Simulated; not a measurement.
# Nudged elastic band run: FH9OSi3

Input file:

```yaml
crystal:
  periodic: [false, false, false]
  atoms:
    - { symbol: Si, position_ang: [-1.553479, -0.769674, 1.31544] }
    - { symbol: F, position_ang: [-1.065615, -1.978871, 0.331461] }
    - { symbol: H, position_ang: [-2.262032, -1.427371, 2.434642] }
    - { symbol: H, position_ang: [-2.51787, 0.049794, 0.554055] }
    - { symbol: Si, position_ang: [0.326971, 0.456047, 2.064814] }
    - { symbol: H, position_ang: [0.203015, -1.086544, -1.072646] }
    - { symbol: O, position_ang: [0.466498, -0.177167, -1.097623] }
    - { symbol: Si, position_ang: [0.953903, 0.531749, -2.510753] }
    - { symbol: H, position_ang: [0.119563, 0.776501, 3.501974] }
    - { symbol: H, position_ang: [0.472557, 1.726969, 1.323313] }
    - { symbol: H, position_ang: [1.550621, -0.368438, 1.941922] }
    - { symbol: H, position_ang: [2.135759, -0.161828, -3.072999] }
    - { symbol: H, position_ang: [-0.126967, 0.499924, -3.522986] }
    - { symbol: H, position_ang: [1.297375, 1.929007, -2.190616] }
basis:
  gaussian: { orbitals: def2-SVP }
hamiltonian:
  xc: hf
neb:
  order_check: false
  images: 4
  f_tol: 0.05
  max_iterations: 60
  climbing: false
  final_atoms:
    - { symbol: Si, position_ang: [-1.03237832, 0.23578517, 0.42485647] }
    - { symbol: F, position_ang: [2.29063184, -0.9276358, 0.26263759] }
    - { symbol: H, position_ang: [-2.16587286, -0.71168503, 0.29274859] }
    - { symbol: H, position_ang: [-1.5786255, 1.61053708, 0.3056095] }
    - { symbol: Si, position_ang: [0.08140483, -0.04523583, 2.49589022] }
    - { symbol: H, position_ang: [1.58224054, -0.64222969, -0.23400874] }
    - { symbol: O, position_ang: [0.01708055, -0.0181969, -0.86323474] }
    - { symbol: Si, position_ang: [-0.00583058, 0.15587931, -2.52261735] }
    - { symbol: H, position_ang: [-0.90402528, 0.31232845, 3.54960133] }
    - { symbol: H, position_ang: [1.23940552, 0.87021263, 2.59268624] }
    - { symbol: H, position_ang: [0.49803465, -1.45069042, 2.68764977] }
    - { symbol: H, position_ang: [1.27808935, -0.35561181, -3.03639273] }
    - { symbol: H, position_ang: [-1.13296721, -0.61822796, -3.08733175] }
    - { symbol: H, position_ang: [-0.16688853, 1.5848688, -2.86809639] }
  initial_path:
    images:
      - { positions_ang: [[-1.553479, -0.769674, 1.31544], [-1.065615, -1.978871, 0.331461], [-2.262032, -1.427371, 2.434642], [-2.51787, 0.049794, 0.554055], [0.326971, 0.456047, 2.064814], [0.203015, -1.086544, -1.072646], [0.466498, -0.177167, -1.097623], [0.953903, 0.531749, -2.510753], [0.119563, 0.776501, 3.501974], [0.472557, 1.726969, 1.323313], [1.550621, -0.368438, 1.941922], [2.135759, -0.161828, -3.072999], [-0.126967, 0.499924, -3.522986], [1.297375, 1.929007, -2.190616]] }
      - { positions_ang: [[-1.33189138, -0.6096267, 1.06520735], [-0.53415303, -1.95241029, 0.39181187], [-2.14080896, -1.44341995, 1.72354256], [-2.24464313, 0.33319243, 0.41596878], [0.34248635, 0.4413184, 2.18732135], [0.29919648, -1.20119821, -0.87357096], [0.27896045, -0.23214049, -1.10619537], [0.71340532, 0.499549, -2.50171198], [-0.10755742, 0.96149874, 3.41232453], [0.87207054, 1.54028194, 1.55118768], [1.31589648, -0.47643947, 2.44152954], [1.8581444, -0.2285467, -3.0747294], [-0.40997309, 0.48467416, -3.45120874], [1.08916598, 1.88336516, -2.18147921]] }
      - { positions_ang: [[-1.11030376, -0.44957941, 0.81497471], [-0.00269105, -1.92594959, 0.45216273], [-2.01958592, -1.45946891, 1.01244312], [-1.97141627, 0.61659086, 0.27788255], [0.35800169, 0.4265898, 2.30982869], [0.39537796, -1.31585243, -0.67449592], [0.0914229, -0.28711398, -1.11476773], [0.47290764, 0.467349, -2.49267096], [-0.33467784, 1.14649647, 3.32267505], [1.27158408, 1.35359489, 1.77906237], [1.08117197, -0.58444094, 2.94113709], [1.58052981, -0.29526541, -3.0764598], [-0.69297918, 0.46942433, -3.37943148], [0.88095696, 1.83772333, -2.17234242]] }
      - { positions_ang: [[-1.00608362, -0.24848757, 0.636858], [0.66855832, -1.71570255, 0.43839805], [-2.00035409, -1.31633172, 0.58406444], [-1.78356737, 0.92873948, 0.22819345], [0.30888846, 0.32633323, 2.39604394], [0.67122307, -1.22698957, -0.50676847], [0.00153941, -0.25531996, -1.06789008], [0.28096093, 0.39217506, -2.49504383], [-0.53939549, 1.05366196, 3.33220052], [1.42495378, 1.18224361, 2.03293702], [0.8706547, -0.80089142, 3.09028264], [1.40899588, -0.33402217, -3.06913855], [-0.89417922, 0.24579393, -3.29230063], [0.58810426, 1.76889569, -2.3078385]] }
      - { positions_ang: [[-1.01923097, -0.0063512, 0.53085723], [1.47959508, -1.32166917, 0.35051782], [-2.08311348, -1.01400838, 0.43840652], [-1.68109643, 1.26963828, 0.26690147], [0.19514665, 0.1405487, 2.44596708], [1.1267318, -0.93460963, -0.3703886], [0.00930998, -0.13675843, -0.96556241], [0.13756518, 0.27402718, -2.50883059], [-0.72171039, 0.68299521, 3.44090092], [1.33217965, 1.02622812, 2.31281163], [0.68434467, -1.12579092, 2.8889662], [1.34354261, -0.34481699, -3.05276564], [-1.01357322, -0.18621701, -3.18981619], [0.21060786, 1.67688224, -2.58796745]] }
      - { positions_ang: [[-1.03237832, 0.23578517, 0.42485647], [2.29063184, -0.9276358, 0.26263759], [-2.16587286, -0.71168503, 0.29274859], [-1.5786255, 1.61053708, 0.3056095], [0.08140483, -0.04523583, 2.49589022], [1.58224054, -0.64222969, -0.23400874], [0.01708055, -0.0181969, -0.86323474], [-0.00583058, 0.15587931, -2.52261735], [-0.90402528, 0.31232845, 3.54960133], [1.23940552, 0.87021263, 2.59268624], [0.49803465, -1.45069042, 2.68764977], [1.27808935, -0.35561181, -3.03639273], [-1.13296721, -0.61822796, -3.08733175], [-0.16688853, 1.5848688, -2.86809639]] }
```

Run as:

```bash
$ dft run input.yaml --threads 2 --pin off --max-ram 3072MiB --backend cpu --events-out ev --progress --plain --runs-dir out
```

Output, in part (warnings, iteration lines, the closing report on the highest movable image, with atoms numbered from 0):

```
NEB end point (image 0): max|allowed force component| = 1.731e-2 eV/Å (the criterion of neb.relax_end_points is 1.000e-2)
NEB end point (image 5): max|allowed force component| = 2.744e-2 eV/Å (the criterion of neb.relax_end_points is 1.000e-2)
NEB iter   1: max|band force component| = 4.057e0 eV/Å  barrier→ = 2.7100 eV  barrier← = 2.5458 eV  Δτ_max = 0.2000 Å  (171 SCF iters)
NEB iter   2: max|band force component| = 2.809e0 eV/Å  barrier→ = 1.8244 eV  barrier← = 1.6601 eV  Δτ_max = 0.2000 Å  (116 SCF iters)
NEB iter   3: max|band force component| = 1.829e0 eV/Å  barrier→ = 1.5024 eV  barrier← = 1.3382 eV  Δτ_max = 0.1991 Å  (118 SCF iters)
NEB iter   4: max|band force component| = 1.761e0 eV/Å  barrier→ = 1.1586 eV  barrier← = 0.9944 eV  Δτ_max = 0.1983 Å  (119 SCF iters)
NEB iter   5: max|band force component| = 9.948e-1 eV/Å  barrier→ = 0.9149 eV  barrier← = 0.7506 eV  Δτ_max = 0.1922 Å  (111 SCF iters)
NEB iter   6: max|band force component| = 1.273e0 eV/Å  barrier→ = 0.6013 eV  barrier← = 0.4370 eV  Δτ_max = 0.0972 Å  (113 SCF iters)
NEB iter   7: max|band force component| = 7.160e-1 eV/Å  barrier→ = 0.4942 eV  barrier← = 0.3299 eV  Δτ_max = 0.0982 Å  (110 SCF iters)
NEB iter   8: max|band force component| = 3.543e-1 eV/Å  barrier→ = 0.4744 eV  barrier← = 0.3102 eV  Δτ_max = 0.0981 Å  (109 SCF iters)
NEB iter   9: max|band force component| = 2.835e-1 eV/Å  barrier→ = 0.4541 eV  barrier← = 0.2899 eV  Δτ_max = 0.0888 Å  (109 SCF iters)
NEB iter  10: max|band force component| = 2.068e-1 eV/Å  barrier→ = 0.4329 eV  barrier← = 0.2687 eV  Δτ_max = 0.0300 Å  (108 SCF iters)
NEB iter  11: max|band force component| = 1.278e-1 eV/Å  barrier→ = 0.4306 eV  barrier← = 0.2664 eV  Δτ_max = 0.0278 Å  (100 SCF iters)
NEB iter  12: max|band force component| = 9.257e-2 eV/Å  barrier→ = 0.4265 eV  barrier← = 0.2623 eV  Δτ_max = 0.0183 Å  (110 SCF iters)
NEB iter  13: max|band force component| = 5.196e-2 eV/Å  barrier→ = 0.4302 eV  barrier← = 0.2660 eV  Δτ_max = 0.0274 Å  (100 SCF iters)
NEB iter  14: max|band force component| = 2.871e-2 eV/Å  barrier→ = 0.4390 eV  barrier← = 0.2747 eV  Δτ_max = 0.0000 Å  (210 SCF iters)
Total energy: -28462.79794491 eV, -1045.9885316980 hartree
Atom 0 at    -1.064992    -0.630172     0.824759 Å, force    -0.073620    -0.294462     0.209014 eV/Å
Atom 1 at    -0.264831    -1.992189     0.308932 Å, force    -0.500732     0.255594     0.083137 eV/Å
Atom 2 at    -2.237972    -1.285952     1.417125 Å, force    -0.228573     0.029921     0.380779 eV/Å
Atom 3 at    -1.651392     0.340978    -0.132069 Å, force     0.137450    -0.360055    -0.103386 eV/Å
Atom 4 at     0.326409     0.409544     2.414814 Å, force    -0.016286    -0.036094     0.048388 eV/Å
Atom 5 at     0.804018    -1.169763    -0.922175 Å, force     0.084194     0.360072    -0.300239 eV/Å
Atom 6 at     0.684242    -0.231407    -1.031537 Å, force     0.369407     0.017940    -0.087690 eV/Å
Atom 7 at     0.440693     0.511035    -2.489094 Å, force     0.118400    -0.003775    -0.077417 eV/Å
Atom 8 at    -0.439716     1.458896     3.135887 Å, force    -0.001072    -0.018886    -0.003807 eV/Å
Atom 9 at     1.535056     1.022004     1.815188 Å, force    -0.047819    -0.026926    -0.018866 eV/Å
Atom 10 at     0.734366    -0.639792     3.379528 Å, force     0.054345     0.035698     0.074745 eV/Å
Atom 11 at     1.403492    -0.054193    -3.451463 Å, force     0.044539     0.072486    -0.194985 eV/Å
Atom 12 at    -0.934026     0.311256    -3.004892 Å, force     0.037715    -0.053718     0.047189 eV/Å
Atom 13 at     0.664954     1.949853    -2.265005 Å, force     0.022053     0.022203    -0.056863 eV/Å
Dipole moment:    -0.002380     0.136694    -0.218567 e Å
```

It converged. No image climbed, so the highest image needn't sit at the top of the path. A band with more images between the same ends climbed to 1.65 eV, so this one has probably stepped over the top. The orbitals stay closed-shell, which can raise the energy where a bond breaks towards radicals; this wasn't checked here.

Final band (atoms are numbered from 1 in the order of the input):

```tsv
image	path coordinate (Å)	energy (eV)	Si1–F2 (Å)	H6–O7 (Å)	Si1–O7 (Å)
0	0.00	0.00	1.63	0.95	3.20
1	1.88	0.03	1.63	0.95	3.25
2	3.77	0.44	1.66	0.95	2.58
3	5.65	0.43	2.76	1.68	1.71
4	7.53	0.17	3.36	1.80	1.68
5	9.42	0.16	3.52	1.80	1.68
```

The run took 120 s on 2 threads of Arm Neoverse V1, with other jobs on the host, peak memory 0.31 GiB.
